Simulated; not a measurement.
Lr50+, 53 electrons, occupied as [Kr] 4d10 4f7. Method: Dirac Kohn-Sham, exchange-only PBE, spin-unpolarised, spherical densities, finite nucleus; open shells fill j = l - 1/2 first; Fermi nuclear charge, rms radius 5.95 fm (estimated from 0.836 A^(1/3) + 0.57 fm); computed with a radial shooting solver on a logarithmic mesh with Libxc functionals.

Spin-orbit splittings of the eigenvalues, e(l+1/2) - e(l-1/2), with zeta = 2 splitting/(2l+1) and mean radii in bohr:

| shell | occ. | splitting (eV) | zeta (eV) | <r> j=l-1/2 | <r> j=l+1/2 |
|---|---|---|---|---|---|
| 2p | 6 | 6835 | 4557 | 0.03731 | 0.04916 |
| 3p | 6 | 1637 | 1091 | 0.1144 | 0.1351 |
| 3d | 10 | 307.9 | 123.2 | 0.1157 | 0.1216 |
| 4p | 6 | 495.1 | 330.1 | 0.2523 | 0.2865 |
| 4d | 10 | 91.03 | 36.41 | 0.2757 | 0.2847 |
| 4f | 7 | 27.91 | 7.974 | 0.2591 | 0.2631 |
| 5p | 0 | ? | ? | 0.4636 | 0.5094 |

Estimate the 5p splitting.

Answer. 193.0 eV (zeta = 128.6 eV).

The calculation behind this took 0.11 s (wall time) on one thread (processor not recorded).
